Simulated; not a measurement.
`C=C=C[SiH](C)F` → `CC(F)C1=C[SiH2]1`  (isomerisation)

Calculated with an electronic-structure code (gas phase, PBE0-D4/def2-TZVP geometries, no zero-point term in ΔE). CCSD(T)/CBS adds triple-zeta CCSD(T) − MP2 to the extrapolated MP2 energy (def2 sets, frozen cores). DFT in def2-TZVPP. B3LYP here is the variant with VWN-RPA as its local correlation; programs differ in this. One conformer a species, not always the lowest.

`C=C=C[SiH](C)F`:

Cartesian coordinates in Å:
```
C 1.957 -1.353 -0.652
C 1.389 -0.184 -0.675
C 0.780 0.966 -0.674
Si -0.878 1.164 0.132
C -1.487 -0.426 0.857
F -0.740 2.260 1.298
H 1.782 -2.076 -1.441
H 2.632 -1.630 0.151
H 1.256 1.813 -1.167
H -1.842 1.735 -0.845
H -1.654 -1.166 0.071
H -0.763 -0.838 1.563
H -2.432 -0.266 1.382
```

`CC(F)C1=C[SiH2]1`:

Z-matrix (Å, degrees):
```
C
C 1 1.512
H 1 1.091 2 110.2
H 1 1.092 2 109.9 3 120.0
H 1 1.091 2 110.2 3 -120.4
F 2 1.389 1 108.8 3 57.7
C 2 1.479 1 112.8 3 179.8
H 2 1.097 1 110.3 3 -58.4
C 7 1.333 2 137.6 1 54.0
Si 7 1.810 2 154.2 1 -125.8
H 9 1.084 7 135.8 2 0.4
H 10 1.482 7 121.6 2 -75.9
H 10 1.482 7 121.2 2 75.5
```

```tsv
level	ΔE (kJ/mol)	difference from CCSD(T)/CBS
PBE-D4	256.8	-15.0
r2SCAN-D4	271.7	-0.1
PBE0-D4	255.0	-16.8
ωB97M-V	266.8	-5.0
B2PLYP	277.7	5.9
PBE	256.9	-14.9
B3LYP	280.7	8.9
HF/def2-TZVPP	284.5	12.7
SCS-MP2/def2-TZVPP	269.5	-2.3
CCSD/def2-TZVPP	270.3	-1.5
CCSD(T)/def2-TZVPP	268.2	-3.6
HF/def2-QZVPP	286.3	14.5
MP2/def2-QZVPP	271.7	-0.1
HF/CBS(def2)	286.5	14.7
MP2/CBS(def2)	272.6	0.8
CCSD/CBS(def2)	273.9	2.1
CCSD(T)/CBS	271.8	0
```

Largest T1 diagnostic among the species: 0.012.

In def2-TZVPP, CCSD(T) changes the Hartree–Fock value by −16.3 kJ/mol (the triples alone add −2.1 kJ/mol) and MP2 changes it by −15.5 kJ/mol.

CCSD(T)/CBS has its own doubt, a few kJ/mol and more with outer-core shells, so smaller differences from it don't rank the levels.

Wall times of runs on species here (13 atoms): PBE-D4/def2-TZVPP single point (2 runs), 2.6 to 2.7 s each; PBE0-D4/def2-TZVPP single point (2 runs), 3.1 to 3.2 s each; r2SCAN-D4/def2-TZVPP single point (2 runs), 4 to 4.9 s each; MP2/def2-QZVPP single point (2 runs), 25 to 37 s each; PBE0-D4/def2-TZVP relaxation (2 runs), 23 to 73 s each; CCSD(T)/def2-TZVPP single point (2 runs), 8.1 to 12 min each. They ran on 4 threads of Arm Neoverse V2 or Intel Xeon Platinum 8488C. The hosts were shared, and the program was a development build.
